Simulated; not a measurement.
Results of a calculation; reference values are marked as such.
All-electron atom: P+ in [Ne] 3s2 3p2.

Code: a radial shooting solver on a logarithmic mesh with Libxc functionals. Model: non-relativistic Kohn-Sham, PBEsol, spin-polarised, spherical densities, point nucleus; open shells are filled with parallel spins first.

Energy parts (Ry):
part                       energy
total                  -680.28677
kinetic                 679.26638
electron-nucleus      -1610.80453
Hartree                 295.43288
exchange-correlation    -44.18151

Orbitals (lengths in bohr, moments of r in powers of bohr):
| orbital | occ. | eigenvalue (Ry) | <r^4> |
|---|---|---|---|
| 1s up | 1 | -153.2191 | 0.0005484 |
| 1s down | 1 | -153.2006 | 0.0005482 |
| 2s up | 1 | -13.46333 | 0.1942 |
| 2s down | 1 | -13.44421 | 0.1930 |
| 2p up | 3 | -9.91841 | 0.1933 |
| 2p down | 3 | -9.89232 | 0.1914 |
| 3s up | 1 | -1.76245 | 23.75 |
| 3s down | 1 | -1.59858 | 24.85 |
| 3p up | 2 | -1.10098 | 47.32 |
| 3p down | 0 | -0.94361 | 54.39 |
| 3d up | 0 | -0.31540 | 480.4 |

The highest occupied level is 3p up at -14.980 eV. Spin moment in Bohr magnetons: 2. Summed over all electrons, <r^2> = 20.62 bohr^2, which gives a Langevin (diamagnetic) susceptibility term of -16.3 x 10^-6 cm^3/mol. The density falls to 0.001 e/bohr^3 at r = 3.81 bohr. Virial ratio -V/T = 2.00150. The spin density at the nucleus is -0.1886 e/bohr^3 (1s -0.1542, 2s 0.0480, 3s -0.0824), a Fermi contact field of -9.89 T. The electron density at the nucleus is 2185 e/bohr^3. For comparison, the ionisation energy in NIST's Atomic Spectra Database is 19.769 eV (semi-empirical). In exact Kohn-Sham theory the highest level is minus the ionisation energy, but local and semilocal functionals leave it too shallow, through self-interaction and a potential that decays too fast; potentials with the right tail come closer.

Run time: the calculation behind this needed 0.12 s of wall time on one thread (processor not recorded).
